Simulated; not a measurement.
Task: The mean radii <r> (bohr) of the occupied orbitals of an atom or ion are listed with their occupations. All-electron calculation, Dirac Kohn-Sham, PBEsol, spin-unpolarised, spherical densities, finite nucleus; Fermi nuclear charge, rms radius of each element as measured or else 0.836 A^(1/3) + 0.57 fm. Program: a radial shooting solver on a logarithmic mesh with Libxc functionals.

| orbital | occ. | <r> |
|---|---|---|
| 1s1/2 | 2 | 0.01000 |
| 2s1/2 | 2 | 0.04100 |
| 2p1/2 | 2 | 0.03187 |
| 2p3/2 | 4 | 0.04508 |
| 3s1/2 | 2 | 0.1085 |
| 3p1/2 | 2 | 0.1004 |
| 3p3/2 | 4 | 0.1239 |
| 3d3/2 | 4 | 0.1056 |
| 3d5/2 | 6 | 0.1121 |
| 4s1/2 | 2 | 0.2330 |
| 4p1/2 | 2 | 0.2285 |
| 4p3/2 | 4 | 0.2716 |
| 4d3/2 | 4 | 0.2631 |
| 4d5/2 | 6 | 0.2746 |
| 4f5/2 | 6 | 0.2540 |
| 4f7/2 | 8 | 0.2594 |
| 5s1/2 | 2 | 0.4621 |
| 5p1/2 | 2 | 0.4698 |
| 5p3/2 | 4 | 0.5552 |
| 5d3/2 | 4 | 0.5888 |
| 5d5/2 | 6 | 0.6147 |
| 6s1/2 | 2 | 0.9543 |
| 6p1/2 | 2 | 1.022 |
| 5f5/2 | 6 | 0.7234 |
| 5f7/2 | 8 | 0.7413 |
| 6p3/2 | 4 | 1.266 |
| 7s1/2 | 1 | 2.569 |
| 6d3/2 | 4 | 1.760 |
| 6d5/2 | 6 | 1.941 |

Name the element and its charge. Open shells, if any, fill j = l - 1/2 first.

Result: Z = 111, roentgenium, charge 0: Rg in [Rn] 5f14 6d10 7s1. The 1s radius gives Z: for a bare nucleus <r> = (2 gamma + 1)/(2Z) with gamma = sqrt(1 - (Z/c)^2), 0.009788 bohr for Z = 111, and screening makes it slightly larger (0.01000 here). The occupations add up to 111, and the charge is Z minus that.

Cost: the calculation behind this took 0.21 s of wall time on one thread (processor not recorded).
